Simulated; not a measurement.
Eu4+, configuration [Kr] 4d10 4f7 5s2 5p4 (not the ground configuration).

All-electron calculation, scalar-relativistic Kohn-Sham, SOGGA, spin-polarised, spherical densities, point nucleus; open shells are filled with parallel spins first (spin-orbit coupling, left out, can overturn this in heavy ions). Program: a radial shooting solver on a logarithmic mesh with Libxc functionals.

Energy parts (eV):
total: -294862.85
kinetic: 315914.54
electron-nucleus: -716455.36
Hartree: 112128.14
exchange-correlation: -6450.18

Orbitals (lengths in bohr, moments of r in powers of bohr; <r^-3> diverges for s and p1/2; r(max) is where P^2 peaks):
orbital,occ.,eigenvalue (eV),<r^-3>,r(max)
1s up,1,-48392.90,-,0.01420
1s down,1,-48392.75,-,0.01420
2s up,1,-7981.338,-,0.08057
2s down,1,-7981.205,-,0.08057
2p up,3,-7116.366,10780,0.06513
2p down,3,-7116.207,10780,0.06513
3s up,1,-1788.671,-,0.2290
3s down,1,-1786.119,-,0.2289
3p up,3,-1519.503,2243,0.2245
3p down,3,-1516.950,2248,0.2244
3d up,5,-1159.306,303.6,0.1838
3d down,5,-1157.312,304.4,0.1837
4s up,1,-390.1242,-,0.5276
4s down,1,-384.0889,-,0.5274
4p up,3,-301.6582,496.3,0.5508
4p down,3,-295.6206,496.0,0.5505
4d up,5,-178.4494,55.77,0.5739
4d down,5,-172.3518,55.75,0.5734
4f up,7,-46.0325,7.213,0.5926
4f down,0,-39.9780,7.086,0.5931
5s up,1,-87.2458,-,1.220
5s down,1,-81.7747,-,1.228
5p up,3,-64.8463,75.70,1.367
5p down,1,-60.0274,70.98,1.385
5d up,0,-36.6856,5.748,1.742
5d down,0,-33.4231,4.905,1.809
6s up,0,-31.2572,-,2.758
6s down,0,-29.6946,-,2.829
6p up,0,-24.9738,17.55,3.174

The highest occupied level is 4f up at -46.032 eV. The density falls to 0.001 e/bohr^3 at r = 3.13 bohr. Spin moment in Bohr magnetons: 9.

The run behind this took 0.42 s on one thread (processor not recorded).
